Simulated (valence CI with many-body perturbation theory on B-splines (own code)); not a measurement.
At⁷⁷⁺: calculated level list

Computed by relativistic CI+MBPT: six valence electrons over a frozen Dirac-Fock core [He], a basis of 9 s, 9 p, 8 d, 6 f, 3 g, 1 h functions for each j, with the one-electron correlation potential Σ1 (screened to all orders), the two-electron term Σ2, the three-electron term Σ3, Breit, model QED; selected single and double excitations, second order for the rest, scaled by the run's own slope (own B-spline code, finite nucleus).

No measured spectrum was set against this ion. As an estimate, large intervals hold to a few tenths of a per cent, small ones and those within an open d or f shell to about a per cent. Among the levels kept, up to 1900 cm⁻¹ of a level comes from second order outside the variational space, and about a tenth of that is noise between levels of different J, which matters for small intervals.

Levels 46 to 50 of 50, with energies above the lowest level, (2s^2 2p1/2^2 2p3/2^2) J=2. "Leading %" is the weight of the configuration and term that name the level; weights of strongly mixed levels are sums over their largest components and can fall short, and the name can then belong to a minority configuration. In the jj column 3d3/2^4 stands for four electrons in 3d with j = 3/2.

```csv
No.,Configuration,Term,J,E (× 10³ cm⁻¹),Leading %,Second component,g,Leading jj
46,2s 2p4 3s,1S,0,118560,65,34 % 2s 2p4 3s 3P,,2s 2p1/2^2 2p3/2^2 3s (100 %)
47,2s 2p4 3p,3P°,1,119450,50,22 % 2s 2p4 3p 1P°,1.301,2s 2p1/2^2 2p3/2^2 3p1/2 (100 %)
48,2s 2p4 3p,3P°,1,119460,33,17 % 2s 2p4 3p 3D°,1.288,2s 2p1/2^2 2p3/2^2 3p1/2 (100 %)
49,2s 2p4 3p,3P°,0,119460,77,20 % 2s 2p4 3p 5D°,,2s 2p1/2^2 2p3/2^2 3p1/2 (100 %)
50,2s 2p4 3p,3D°,2,119470,30,26 % 2s 2p4 3p 3F°,1.028,2s 2p1/2^2 2p3/2^2 3p1/2 (100 %)
```

Where two levels of one J and parity lie close, their mixing, g and order are uncertain.

The run behind this took 5.1 min of wall time on one thread of Intel Xeon at 2.3 GHz. The host was shared, so the time is rough.
